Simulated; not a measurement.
The numbers below are computed, except where a source is named.
Question: All-electron atom: At36+ in [Kr] 4d10 4f3. Level of theory: Dirac Kohn-Sham, PBEsol, spin-unpolarised, spherical densities, point nucleus; open shells fill j = l - 1/2 first (a radial shooting solver on a logarithmic mesh with Libxc functionals). Some entries of the table are withheld. Estimate them.

| orbital | occ. | eigenvalue (eV) | <r^2> (bohr^2) |
|---|---|---|---|
| 1s1/2 | 2 | -97134.05 | (1) |
| 2s1/2 | 2 | -18746.15 | 0.004853 |
| 2p1/2 | 2 | -18078.84 | 0.003396 |
| 2p3/2 | 4 | -15479.91 | 0.004573 |
| 3s1/2 | 2 | -5627.541 | 0.03114 |
| 3p1/2 | 2 | -5328.383 | 0.02819 |
| 3p3/2 | 4 | -4736.780 | 0.03426 |
| 3d3/2 | 4 | -4253.827 | 0.02597 |
| 3d5/2 | 6 | -4129.423 | 0.02759 |
| 4s1/2 | 2 | -2275.403 | 0.1346 |
| 4p1/2 | 2 | -2143.690 | 0.1336 |
| 4p3/2 | 4 | -1972.832 | 0.1557 |
| 4d3/2 | 4 | (2) | 0.1505 |
| 4d5/2 | 6 | (3) | 0.1569 |
| 4f5/2 | 3 | -1465.971 | 0.1355 |
| 4f7/2 | 0 | -1456.299 | 0.1380 |

Answer: 
(1) 1s1/2 <r^2> (bohr^2): 0.0003250
(2) 4d3/2 eigenvalue (eV): -1761.883
(3) 4d5/2 eigenvalue (eV): -1727.445

Run time: the calculation behind this needed 0.17 s of wall time on one thread (processor not recorded).
